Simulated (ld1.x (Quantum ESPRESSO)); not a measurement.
**Plane-wave convergence, TM potential for zinc (Zn)**

| Item | Value |
| --- | --- |
| Element | Zn |
| Generator | ld1.x (Quantum ESPRESSO) 7.5 |
| Type | norm-conserving Troullier–Martins (Kleinman–Bylander form) |
| Functional | PBE |
| Relativity | scalar-relativistic |
| Frozen core | [Ar] |
| Valence charge | 12 |
| Reference configuration | 3d10 4s2 4p0 |
| Partial waves | 4s (bound): rc 1.50 bohr; 4p (bound, empty): rc 3.25 bohr; 3d (bound): rc 0.85 bohr |
| Local potential | all-electron potential smoothed inside 2.25 bohr (lloc = -1) |
| Core correction | none |

The pseudo-atom Hamiltonian at the reference potential is diagonalised in spherical Bessel functions j_l(qr) that vanish at 20 bohr, with q² up to the cutoff. All-electron valence levels (Ry): 4s -0.4394, 4p -0.0820, 3d -0.7453.

Task: How do the lowest levels (Ry) of each channel move with the cutoff, and are there ghosts?

Result:

| cutoff (Ry) | s #1 | s #2 | p #1 | d #1 | f #1 | Σ f·Δε (mRy) |
| --- | --- | --- | --- | --- | --- | --- |
| 8 | -0.4196 | 0.0064 | -0.0819 | 0.0657 | 0.1145 | 8147.5 |
| 18 | -0.4265 | 0.0058 | -0.0820 | 0.0657 | 0.1145 | 8133.4 |
| 35 | -0.4376 | 0.0049 | -0.0820 | 0.0656 | 0.1145 | 8110.7 |
| 55 | -0.4385 | 0.0048 | -0.0820 | 0.0655 | 0.1145 | 8108.2 |
| 90 | -0.4392 | 0.0047 | -0.0820 | 0.0650 | 0.1145 | 8101.6 |
| 140 | -0.4394 | 0.0047 | -0.0820 | -0.3027 | 0.1145 | 4423.8 |
| 230 | -0.4394 | 0.0047 | -0.0820 | -0.7325 | 0.1145 | 126.3 |
| 400 | -0.4394 | 0.0047 | -0.0820 | -0.7451 | 0.1145 | 0.0 |

Result: no extra level below or beside the all-electron valence levels (s, p, d, f tested); 10 mRy is reached at 300 Ry and 1 mRy at over 300 Ry.

Its largest configuration-test error is -1204 meV.

The run behind this took 1.5 s of wall time on one thread (processor not recorded).
